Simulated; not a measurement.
B4C⁺. The state is a doublet with charge 1. Geometry PBE0-D4/def2-SVP.

```xyz
5

B     0.9411   -0.5811    0.4211
B    -0.7996   -0.0943   -0.2747
B     0.7152    0.9622    0.1215
B    -0.2904   -1.6029    0.1213
C    -0.5663    1.3161   -0.3892
```

At r2SCAN-D4/def2-TZVP, r2SCANh-D4/def2-TZVP, PBE0-D4/def2-TZVP, ωB97M-V/def2-TZVP the charge 1 doublet is spin-contaminated (final ⟨S²⟩ up to 0.92, 0.75 for a pure state). Another isomer (doublet) lies 0.36 eV lower at PBE0-D4/def2-TZVP; other spin states weren't run for this one.

(1) Estimate the α-spin orbital energies around the gap (eV) with PBE-D4/def2-TZVP, r2SCAN-D4/def2-TZVP, r2SCANh-D4/def2-TZVP, PBE0-D4/def2-TZVP, ωB97M-V/def2-TZVP.

## Answers

(1) 
| orbital | PBE-D4/def2-TZVP | r2SCAN-D4/def2-TZVP | r2SCANh-D4/def2-TZVP | PBE0-D4/def2-TZVP | ωB97M-V/def2-TZVP |
| --- | --- | --- | --- | --- | --- |
| HOMO−5 | -17.65 | -18.13 | -18.71 | -19.30 | -21.73 |
| HOMO−4 | -16.07 | -16.48 | -17.03 | -17.59 | -19.82 |
| HOMO−3 | -14.96 | -15.11 | -15.53 | -16.02 | -18.17 |
| HOMO−2 | -14.69 | -15.03 | -15.44 | -15.82 | -17.79 |
| HOMO−1 | -14.00 | -14.29 | -14.76 | -15.28 | -17.45 |
| HOMO | -12.64 | -13.05 | -13.49 | -13.83 | -15.57 |
| LUMO | -11.63 | -11.47 | -11.12 | -10.67 | -8.50 |
| LUMO+1 | -10.27 | -10.07 | -9.73 | -9.44 | -7.39 |
| LUMO+2 | -9.40 | -9.07 | -8.68 | -8.32 | -6.20 |
| LUMO+3 | -8.79 | -8.26 | -7.85 | -7.68 | -5.68 |
| LUMO+4 | -5.86 | -5.30 | -4.86 | -4.54 | -2.79 |
| LUMO+5 | -5.67 | -4.99 | -4.59 | -4.51 | -2.29 |
| β HOMO | -13.64 | -13.77 | -14.11 | -14.55 | -16.61 |
| β LUMO | -11.30 | -11.07 | -10.71 | -10.29 | -8.13 |

Wall time of the runs with 5 atoms in the input: PBE-D4/def2-TZVP single point, 2 s; PBE0-D4/def2-TZVP single point, 2.7 s; r2SCAN-D4/def2-TZVP single point, 3.6 s; r2SCANh-D4/def2-TZVP single point, 4.1 s; wB97M-V/def2-TZVP single point, 7.5 s. They ran on 4 threads of Arm Neoverse V2. The times give a sense of scale, and aren't a controlled comparison. The hosts were shared, so the times are rough. The program was a development build.
